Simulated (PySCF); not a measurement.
Order these species by their calculated properties.

All species are isolated and taken at one optimised geometry, non-relativistic unless stated. Electronic properties by PySCF.

The conformers computed, where there is a choice (atom-mapped SMILES and torsion angles):
- `[CH2:1]=[C:2]1[SiH2:3][C@H:4]1[N:5]([CH3:6])[CH3:7]`: Si3–C4–N5–C6 -87°
- `[SiH3:1][CH2:2][Si@H:3]([Cl:4])[SiH2:5][SiH3:6]`: Si1–C2–Si3–Cl4 -64°, C2–Si3–Si5–Si6 69°
- `[CH3:1][N:2]([SiH3:3])[C@:4]12[CH2:5][C@H:6]1[CH2:7]2`: C1–N2–C4–C5 -92°
- `[CH3:1][Si@:2]([SiH3:3])([Cl:4])[SiH2:5][SiH3:6]`: C1–Si2–Si5–Si6 47°
- `[SiH3:1][P:2]([SiH3:3])[SiH2:4][SH:5]`: Si1–P2–Si4–S5 53°, H–S5–Si4–P2 180°
- `[CH3:1][Si@@H:2]([SiH3:3])[SiH2:4][SiH2:5][Cl:6]`: C1–Si2–Si4–Si5 -68°, Si2–Si4–Si5–Cl6 21°

Question: Rank by smallest rotational constant, highest first (GFN2-xTB).
A. `[SiH3]P([SiH3])[SiH2]S`
B. `[SiH3][SiH2][Si@H](C[SiH3])Cl`
C. `CN([SiH3])[C@]12C[C@H]1C2`
D. `C=C1[SiH2][C@H]1N(C)C`
E. `C[Si@]([SiH3])(Cl)[SiH2][SiH3]`

Answer: C (1.432 GHz), D (1.204 GHz), A (0.890 GHz), E (0.576 GHz), B (0.515 GHz).

Q: By how much do the two ends of that ranking differ?

A: By 0.917 GHz, between `CN([SiH3])[C@]12C[C@H]1C2` and `[SiH3]C[Si@H](Cl)[SiH2][SiH3]`.

Question: Rank by dipole moment, highest first (CAM-B3LYP/def2-SVPD at GFN2-xTB geometries).
A. `[SiH3]P([SiH3])[SiH2]S`
B. `CC(C)([SiH3])Cl`
C. `C=C1[SiH2][C@H]1N(C)C`
D. `C[Si@@H]([SiH3])[SiH2][SiH2]Cl`
E. `[SiH3]C[Si@H](Cl)[SiH2][SiH3]`

Answer: B (2.05 D), E (1.75 D), D (1.23 D), C (0.47 D), A (0.31 D).

Q: By how much do the two ends of that ranking differ?

A: By 1.74 D, between `CC(C)([SiH3])Cl` and `[SiH3]P([SiH3])[SiH2]S`.

Question: Rank by electronic spatial extent ⟨r²⟩ about the centre of nuclear charge, lowest first (CAM-B3LYP/def2-SVPD at GFN2-xTB geometries).
A. `[SiH3]P([SiH3])[SiH2]S`
B. `C=C1[SiH2][C@H]1N(C)C`
C. `CN([SiH3])[C@]12C[C@H]1C2`
D. `[SiH3][SiH2][Si@@H](Cl)C[SiH3]`
E. `C(C)(Cl)(C)[SiH3]`
F. `C[Si@]([SiH3])(Cl)[SiH2][SiH3]`
G. `C[Si@@H]([SiH3])[SiH2][SiH2]Cl`

Answer: E (739 bohr²), C (972 bohr²), B (1045 bohr²), A (1502 bohr²), G (2020 bohr²), F (2148 bohr²), D (2336 bohr²).

Question: Rank by lowest singlet excitation, lowest first (TDDFT CAM-B3LYP/def2-SVPD at GFN2-xTB geometries).
A. `C[Si@@H]([SiH3])[SiH2][SiH2]Cl`
B. `[SiH3]P([SiH3])[SiH2]S`
C. `CC(C)([SiH3])Cl`
D. `[SiH3]C[Si@H](Cl)[SiH2][SiH3]`
E. `C=C1[SiH2][C@H]1N(C)C`

Answer: E (4.71 eV), B (5.96 eV), A (6.23 eV), D (6.41 eV), C (6.82 eV).

Question: Rank by HOMO energy, lowest first (CAM-B3LYP/def2-SVPD at GFN2-xTB geometries).
A. `CN([SiH3])[C@]12C[C@@H]2C1`
B. `CN([C@@H]1[SiH2]C1=C)C`
C. `C[Si@]([SiH3])(Cl)[SiH2][SiH3]`
D. `[SiH3]P([SiH3])[SiH2]S`
E. `[SiH3]C[Si@H](Cl)[SiH2][SiH3]`

Answer: E (-9.22 eV), C (-9.03 eV), D (-8.38 eV), A (-7.65 eV), B (-7.44 eV).

Question: Rank by lowest triplet excitation (Tamm–Dancoff), lowest first (TDA CAM-B3LYP/def2-SVPD at GFN2-xTB geometries).
A. `C[Si@@H]([SiH3])[SiH2][SiH2]Cl`
B. `C[Si@]([SiH3])(Cl)[SiH2][SiH3]`
C. `[SiH2]([SiH3])[Si@@H](Cl)C[SiH3]`
D. `ClC(C)([SiH3])C`

Answer: B (5.11 eV), A (5.54 eV), C (5.67 eV), D (6.14 eV).

Q: Give the two extremes of that set in kJ/mol.

A: `C[Si@]([SiH3])(Cl)[SiH2][SiH3]`: 493 kJ/mol; `CC(C)([SiH3])Cl`: 592 kJ/mol.

Time and hardware: 7 timed runs behind this (TDDFT CAM-B3LYP/def2-SVPD; inputs of 14 to 18 atoms) took 38 s to 1.7 min of wall time each (median 72 s), on one thread of various Arm Neoverse processors. The hosts were shared with other jobs, which can slow a run.
